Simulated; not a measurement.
Reactions of H$_{4}$SeSi (`[SiH3][SeH]`).

Calculated with an electronic-structure code (gas phase, PBE0-D4/def2-TZVP geometries, no zero-point term in ΔE). CCSD(T)/CBS is the MP2 limit (def2-TZVPP, def2-QZVPP) plus CCSD(T) − MP2 in def2-TZVPP, frozen cores. This one scheme is used for every species. Functionals use def2-TZVPP. def2 core potentials past Kr. For Ga, Hf, Se outer-core shells are correlated without core-valence functions, which leaves a few kJ/mol of doubt a bond. Scalar relativity is left out up to krypton. Each species was taken in one conformer, which may not be the lowest.

```
                                                                           reaction  CCSD(T)/CBS(def2) (eV)
                            `[SiH3][SeH]` + `[SiH3]BCl` → `[SiH3]B(Cl)[SeH]` + SiH₄                       ?
                                         `[SiH3][SeH]` + `CCS` → `CCS[SiH3]` + H₂Se                    0.06
                           `[SiH3][SeH]` + `O[SiH](O)O` → `O[Si](O)(O)[SeH]` + SiH₄                   -0.06
`[SiH3][SeH]` + `[OH][Hf]([Cl])([Cl])[Cl]` → `[SiH3][O][Hf]([Cl])([Cl])[Cl]` + H₂Se                   -0.53
                                               `[SiH3][SeH]` + H₂O → silanol + H₂Se                       ?
                                     `[SiH3][SeH]` + `OBOCF` → `FCOBO[SiH3]` + H₂Se                   -0.27
                                              `[SiH3][SeH]` + PH₃ → `P[SeH]` + SiH₄                    0.45
                     `[SiH3][SeH]` + `[CH3][GaH][F]` → `[CH3][Ga]([F])[SeH]` + SiH₄                   -0.56
                                        `[SiH3][SeH]` + `OCF` → `OC(F)[SeH]` + SiH₄                    1.08
               `[SiH3][SeH]` + `[NH]1[AlH][SiH2]1` → `[SeH][SiH]1[NH][AlH]1` + SiH₄                       ?
```

Task: Fill in the missing values. (Estimate.)

Result: the program gave: `[SiH3][SeH]` + `[SiH3]BCl` → `[SiH3]B(Cl)[SeH]` + SiH₄: -0.30 eV; `[SiH3][SeH]` + H₂O → silanol + H₂Se: -0.22 eV; `[SiH3][SeH]` + `[NH]1[AlH][SiH2]1` → `[SeH][SiH]1[NH][AlH]1` + SiH₄: -0.21 eV.

Largest T1 diagnostic: 0.015, for `[NH]1[AlH][SiH2]1`.

Wall times of runs on species here (3 to 12 atoms): PBE0-D4/def2-TZVPP single point (23 runs), 0.2 to 12 s each on 2 to 4 threads, plus one NVIDIA H100 GPU for one of the runs; PBE0-D4/def2-TZVP vibrational analysis (22 runs), 0.8 s to 6.6 min each on 2 to 4 threads, plus one NVIDIA H100 GPU for 2 of the runs. They ran on various AMD EPYC, Arm Neoverse and Intel Xeon processors (where recorded). Some hosts and some GPUs were shared, and the program was a development build.
